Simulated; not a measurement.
Values are calculated unless marked as measured or tabulated.
K4+, configuration [Ne] 3s2 3p3. Code: a radial shooting solver on a logarithmic mesh with Libxc functionals. Model: non-relativistic Kohn-Sham, AM05, spin-polarised, spherical densities, point nucleus; open shells are filled with parallel spins first.

Normalised radial functions P(r) = r R(r), r in bohr:

```
   r/bohr * 3s down, o 3p up (the largest magnitude, 1.03, reaches the edge; | marks zero, & curves that meet)
 0.009744                             o   *
  0.01397                             o    *
  0.02002                             |o    *
  0.02846                             |o     *
   0.0408                             | o     *
  0.05801                             |   o  *
  0.08315                             |   *  o
   0.1182                           * |         o
   0.1695                    *        |            o
   0.2429               *             |            o
   0.3454                  *          |       o
    0.495                         o   |*
   0.7039            o                |                 *
    1.009   o                         |                          *
    1.435       o                     |                     *
    2.056                  o          |        *
    2.947                          o  | *
    4.191                             &
```

3s down: eigenvalue -85.617 eV, 2 radial nodes at r = 0.108, 0.480 bohr, <r> = 1.18 bohr, 90 % of the charge inside 1.75 bohr. 3p up: eigenvalue -73.182 eV, 1 radial node at r = 0.448 bohr, <r> = 1.23 bohr, 90 % of the charge inside 1.86 bohr.

The run behind this needed 0.11 s on one thread (processor not recorded).
